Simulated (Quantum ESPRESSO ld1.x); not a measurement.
Th, configuration [Hg] 6p5.5 6d2.5 7s2 (fractional occupations, a model configuration). Calculated with ld1.x of Quantum ESPRESSO 7.5: Dirac Kohn-Sham, PBE, spin-unpolarised, spherical densities, point nucleus; open shells fill j = l - 1/2 first.

Unscreened Slater integrals over Kohn-Sham orbitals (eV). Large and small components are both included. Empty in this configuration: 6d5/2.

| integral | value |
|---|---|
| F0(6d3/2,6d3/2) | 8.2278 |
| F2(6d3/2,6d3/2) | 4.2612 |
| F0(6d3/2,7s1/2) | 6.8130 |
| G2(6d3/2,7s1/2) | 2.4890 |
| F0(6d3/2,6p3/2) | 9.7126 |
| F2(6d3/2,6p3/2) | 4.5675 |
| G1(6d3/2,6p3/2) | 5.0781 |
| G3(6d3/2,6p3/2) | 3.1617 |
| F0(6d3/2,6p1/2) | 9.9871 |
| G1(6d3/2,6p1/2) | 4.0284 |
| F0(6d3/2,6d5/2) | 8.0045 |
| F2(6d3/2,6d5/2) | 4.1291 |
| G2(6d3/2,6d5/2) | 4.1202 |
| G4(6d3/2,6d5/2) | 2.7106 |
| F0(7s1/2,7s1/2) | 6.0926 |
| F0(7s1/2,6p3/2) | 7.4558 |
| G1(7s1/2,6p3/2) | 0.82134 |
| F0(7s1/2,6p1/2) | 7.5649 |
| G1(7s1/2,6p1/2) | 0.50927 |
| F0(7s1/2,6d5/2) | 6.6995 |
| G2(7s1/2,6d5/2) | 2.6417 |
| F0(6p3/2,6p3/2) | 12.639 |
| F2(6p3/2,6p3/2) | 6.9051 |
| F0(6p3/2,6p1/2) | 13.360 |
| G2(6p3/2,6p1/2) | 6.9408 |
| F0(6p3/2,6d5/2) | 9.3393 |
| F2(6p3/2,6d5/2) | 4.2417 |
| G1(6p3/2,6d5/2) | 4.5068 |
| G3(6p3/2,6d5/2) | 2.8122 |
| F0(6p1/2,6p1/2) | 14.278 |
| F0(6p1/2,6d5/2) | 9.5772 |
| G3(6p1/2,6d5/2) | 2.2023 |
| F0(6d5/2,6d5/2) | 7.7993 |
| F2(6d5/2,6d5/2) | 4.0220 |
| F4(6d5/2,6d5/2) | 2.6419 |

Timing: the calculation behind this took 0.95 s of wall time on one thread of Intel Xeon at 2.6 GHz. The host was shared with other jobs, which can slow a run.
